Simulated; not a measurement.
An input meant for BiH2(iPr) (C3H9Bi) (charge 0, singlet).

```yaml
crystal:
  periodic: [false, false, false]
  atoms:
    - {symbol: Bi, position_ang: [2.140159, 3.762150, 2.041739]}
    - {symbol: H, position_ang: [5.414215, 3.669819, -0.182616]}
    - {symbol: H, position_ang: [0.571285, 6.508120, -0.340270]}
    - {symbol: C, position_ang: [0.001804, -0.030290, -0.570761]}
    - {symbol: C, position_ang: [-3.282373, -0.087614, 0.031612]}
    - {symbol: C, position_ang: [1.519192, -2.905702, 0.191737]}
    - {symbol: H, position_ang: [0.407831, 0.529702, -2.890989]}
    - {symbol: H, position_ang: [-4.370088, 1.979455, -0.610042]}
    - {symbol: H, position_ang: [-3.764964, -0.478142, 2.378544]}
    - {symbol: H, position_ang: [-4.352501, -1.882645, -1.212269]}
    - {symbol: H, position_ang: [0.533775, -4.751746, -1.047458]}
    - {symbol: H, position_ang: [3.882739, -2.865290, -0.337040]}
    - {symbol: H, position_ang: [1.298972, -3.447861, 2.547814]}
basis:
  gaussian: {orbitals: def2-mTZVP, fitting: {mean_field: def2-universal-jkfit}, final_grid: {core_spheres: 20, valence_spheres: 16, degree: 47}}
hamiltonian: {xc: {name: SPW92}}
scf: {omitted_lower_state_checks: [starts]}
output: {forces: true}
```

```sh
$ dft run in.yaml --threads 4 --pin off --events-out ev --progress --plain --max-ram 3916MiB
```

Shortened log:

```
Functional definition: SPW92
638 factors; integrals over basis functions are off by at most 1.4e0 eV
mean field evaluation 1: about -8976.0291 eV, gradient 7.5e1 eV
mean field evaluation 2: about -8041.2167 eV, gradient 2.7e2 eV
mean field evaluation 4: about -8834.4040 eV, gradient 1.7e2 eV
mean field evaluation 8: about -9009.0933 eV, gradient 6.4e0 eV
mean field evaluation 16: about -9009.4688 eV, gradient 3.4e-5 eV
mean field -9009.46875280 eV, -331.0918698280 hartree, gradient 3.4e-5 eV, S^2 0.000000; 0 other end points of the search recorded, 0 dependent functions left out
reference -9009.46884373 eV, -331.0918731699 hartree; 25, 25 occupied and 95, 95 virtual orbitals, 638 factors
Total energy: -9009.46884373 eV, -331.0918731699 hartree
Atom 0 at     2.140159     3.762150     2.041739 Å, force     0.257821     0.383347    -1.019523 eV/Å
Atom 1 at     5.414215     3.669819    -0.182616 Å, force    -0.646764     0.016447     0.446149 eV/Å
Atom 2 at     0.571285     6.508120    -0.340270 Å, force     0.308034    -0.543128     0.477234 eV/Å
Atom 3 at     0.001804    -0.030290    -0.570761 Å, force     0.049871    -0.002639    -1.542536 eV/Å
Atom 4 at    -3.282373    -0.087614     0.031612 Å, force    -1.360342    -0.079890     0.206479 eV/Å
Atom 5 at     1.519192    -2.905702     0.191737 Å, force     0.581669    -1.219644     0.271219 eV/Å
Atom 6 at     0.407831     0.529702    -2.890989 Å, force    -0.368882    -0.514916     1.999785 eV/Å
Atom 7 at    -4.370088     1.979455    -0.610042 Å, force     0.871858    -1.649799     0.516786 eV/Å
Atom 8 at    -3.764964    -0.478142     2.378544 Å, force     0.391079     0.318143    -1.868849 eV/Å
Atom 9 at    -4.352501    -1.882645    -1.212269 Å, force     0.843198     1.421623     0.983237 eV/Å
Atom 10 at     0.533775    -4.751746    -1.047458 Å, force     0.782627     1.458213     0.979750 eV/Å
Atom 11 at     3.882739    -2.865290    -0.337040 Å, force    -1.888474    -0.028899     0.426510 eV/Å
Atom 12 at     1.298972    -3.447861     2.547814 Å, force     0.178305     0.441141    -1.876240 eV/Å
Dipole moment:     0.367300     0.665733     0.712290 e Å
Checks for a lower state left out: starts
```

What is wrong with this run?

The geometry is stretched to more than twice its size. The run converged. The result belongs to that input, not to the species as meant.

Timing: the run behind this (13 atoms in its input) took 1.1 s on 4 threads of Arm Neoverse V2. The host was shared with other jobs. The program was a development build.
